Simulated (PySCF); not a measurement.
Match the calculated data to a structure.

All candidates are C5H7F2NOSi.

| technique | computed result |
| --- | --- |
| Triplet | lowest triplet excitation (Tamm–Dancoff): 6.11 eV [TDA B3LYP/def2-SVPD] |
| Polarisability | 94.0 au [B3LYP/def2-SVPD] |
| Dipole | 4.51 D [B3LYP/def2-SVPD] |
| 1H NMR | chemical shifts (computed TMS as zero) by class: 5.07 (1 H), 4.81 (1 H), 4.29 (1 H), 2.94 (1 H), 2.53 (1 H), 1.17 (1 H), 1.05 (1 H) ppm [GIAO KT2/pcSseg-1] |
| 13C NMR | chemical shifts (computed TMS as zero) by class: 112.7 (1 C), 103.5 (1 C), 64.6 (1 C), 34.4 (1 C), 5.0 (1 C) ppm [GIAO KT2/pcSseg-1] |
| UV, first state | lowest singlet excitation: 6.57 eV (189 nm, f = 0.064) [TDDFT B3LYP/def2-SVPD] |
| Valence photoelectron | vertical ionisation energy: 10.20 eV [ΔSCF B3LYP/def2-SVPD] |
| Rotational structure | rotational constants A, B, C: 2.550, 0.660, 0.617 GHz [PBE0-D3(BJ)/def2-SVP] |
| NMR, other nuclei | isotropic shieldings of nuclei other than C and H, by class: -15 (1 N), 186 (1 O), 234 (1 F), 240 (1 F), 380 (1 Si) ppm [GIAO KT2/pcSseg-1] |

Gas-phase values; electronic properties from PySCF, density fitting. Levels stand in brackets. Isolated species at its PBE0-D3(BJ)/def2-SVP geometry (one conformer only). NMR values are class means; diastereotopic atoms form classes of their own.

Question: Which candidate is it?
A. `N#C[Si@@H]1C[C@@H](F)OC[C@H]1F`
B. `N#C[C@]1(C(F)F)CO[SiH2]C1`
C. `N#CC(F)(F)O[C@H]1CC[SiH2]1`

Answer: C. It is `N#CC(F)(F)O[C@H]1CC[SiH2]1`. Numbering: `[N:1]#[C:2][C:3]([F:4])([F:5])[O:6][C@H:7]1[CH2:8][CH2:9][SiH2:10]1`. Its formula, C5H7F2NOSi, gives 3 degrees of unsaturation: 1 ring and 2 π bonds in the structure found. 5 carbons fall into 5 classes; from least to most shielded: CF2 carbon [C3] (112.7 ppm), nitrile carbon [C2] (103.5 ppm), ring sp3 carbon bound to oxygen [C7] (64.6 ppm), four-membered-ring carbon [C8] (34.4 ppm), ring sp3 carbon bound to silicon [C9] (5.0 ppm). Hydrogen classes from least to most shielded: 1 H on an SiH2 silicon, Si10 (5.07 ppm), 1 H on an SiH2 silicon, Si10 (4.81 ppm), 1 H on an sp3 carbon bound to oxygen, C7 (4.29 ppm), 1 H on a four-membered-ring carbon, C8 (2.94 ppm), 1 H on a four-membered-ring carbon, C8 (2.53 ppm), 1 H on an sp3 carbon bound to silicon, C9 (1.17 ppm), 1 H on an sp3 carbon bound to silicon, C9 (1.05 ppm). The other shieldings belong to: -15 ppm, nitrile nitrogen [N1]; 186 ppm, ether oxygen [O6]; 234 ppm, fluorine of a CF2 group [F5]; 240 ppm, fluorine of a CF2 group [F4]; 380 ppm, SiH2 silicon [Si10]. S1 is mainly HOMO→LUMO (weight 0.96); the largest Löwdin shares of the orbital it empties are 0.29 on the sp3 carbon bound to oxygen, 0.23 on the ether oxygen, 0.18 on the SiH2 silicon and 0.07 on the four-membered-ring carbon, of the orbital it fills 0.32 on the nitrile nitrogen, 0.27 on the nitrile carbon, 0.09 on the CF2 carbon and 0.08 on a fluorine of a CF2 group. The optimised geometry has point group C1 and is an asymmetric top.

The others, at the same levels:
- `N#C[Si@@H]1C[C@@H](F)OC[C@H]1F` fails: its computed 13C shifts are 110.2 (1 C), 108.4 (1 C), 81.3 (1 C), 61.9 (1 C), 20.7 (1 C) ppm, 1H shifts are 5.93 (1 H), 4.71 (1 H), 4.59 (1 H), 4.23 (1 H), 4.07 (1 H), 1.60 (1 H), 1.15 (1 H) ppm and lowest singlet excitation is 6.36 eV (195 nm, f = 0.014) (against 6.57 eV).
- `N#C[C@]1(C(F)F)CO[SiH2]C1` fails: its computed 13C shifts are 119.2 (1 C), 113.9 (1 C), 73.3 (1 C), 49.7 (1 C), 19.0 (1 C) ppm, 1H shifts are 6.20 (1 H), 5.36 (1 H), 5.24 (1 H), 4.59 (1 H), 4.09 (1 H), 1.48 (1 H), 1.25 (1 H) ppm and lowest singlet excitation is 6.73 eV (184 nm, f = 0.001) (against 6.57 eV).

Each candidate is one conformer, not necessarily the lowest. The conformers computed, where there is a choice (atom-mapped SMILES and torsion angles):
- `[N:1]#[C:2][C:3]([F:4])([F:5])[O:6][C@H:7]1[CH2:8][CH2:9][SiH2:10]1`: C2–C3–O6–C7 179°, C3–O6–C7–C8 -172°

The conformers of `N#C[Si@@H]1C[C@@H](F)OC[C@H]1F` and `N#C[C@]1(C(F)F)CO[SiH2]C1` aren't listed.

Wall-clock times with 17 atoms in the input: KT2/pcSseg-1 NMR shielding (3 runs), 36 to 61 s each; PBE0-D3(BJ)/def2-SVP geometry optimisation, 2.8 min; TDDFT B3LYP/def2-SVPD (3 runs), 4.5 to 10 min each. They ran on one thread of Arm Neoverse V1 or Intel Xeon 6975P-C. The times give a sense of scale, and aren't a controlled comparison. The hosts were shared with other jobs, which can slow a run.
